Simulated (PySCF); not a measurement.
Someone meant to run HF/def2-SVP (PySCF) on C2H6, charge +1, doublet, at a GFN2-xTB geometry (a state made from the parent by changing its charge; the spin is typed, not shown lowest).

Here is a job for PySCF.
```python
from pyscf import gto, scf

mol = gto.M(
    atom='''
C 
C  1 1.463992
H  1 1.111957 2 111.933153
H  1 1.088893 3 110.820105 2 128.956797
H  1 1.111957 4 110.820105 3 -104.707400
H  2 1.088893 1 114.354356 4 -180.000000
H  2 1.111957 6 110.820105 1 127.646301
H  2 1.111957 6 110.820105 7 104.707400
''',
    basis='def2-svp',
    charge=1,
    spin=1,
    verbose=3,
)

mf = scf.UHF(mol)
mf.max_cycle = 3
mf.kernel()
```

The log (banner, timings and long lists left out):

```
SCF not converged.
SCF energy = -78.7482908624194 after 3 cycles  <S^2> = 0.75958265  2S+1 = 2.0095598
```

What went wrong, and how is it mended?

max_cycle is too small for the SCF. The run doesn't converge: `SCF not converged.`. Mend: leave the default of 50.
```diff
 mf = scf.UHF(mol)
-mf.max_cycle = 3
 mf.kernel()
```
The mended run converges to -78.74910 Eh.
